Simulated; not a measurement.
C₂H₈ClInSe (`[CH3][In-]([CH3])([Cl])[SeH2+]`), charge 0, multiplicity 1.

Q: Give a relaxed structure at PBE0-D4/def2-TZVP (the Gaussian-basis code of the program). (Best estimate.)

A: Computed: 
Z-matrix (Å, degrees):
```
C
In 1 2.142
H 1 1.091 2 109.7
H 1 1.091 2 111.2 3 120.3
H 1 1.090 2 109.1 3 -118.7
C 2 2.143 1 137.8 3 -74.4
Cl 2 2.410 1 109.7 3 84.4
Se 2 3.010 1 97.7 3 174.1
H 6 1.091 2 109.9 1 69.8
H 6 1.090 2 109.0 1 -171.3
H 6 1.091 2 111.2 1 -50.4
H 8 1.471 2 81.1 1 -98.2
H 8 1.468 2 91.3 1 170.9
```
This is one stationary point; other conformers may exist.

Wall-clock time of a run on this molecule: PBE0-D4/def2-TZVP vibrational analysis, 7.7 min. It ran on 4 threads of Arm Neoverse V1. Shared host; development build.
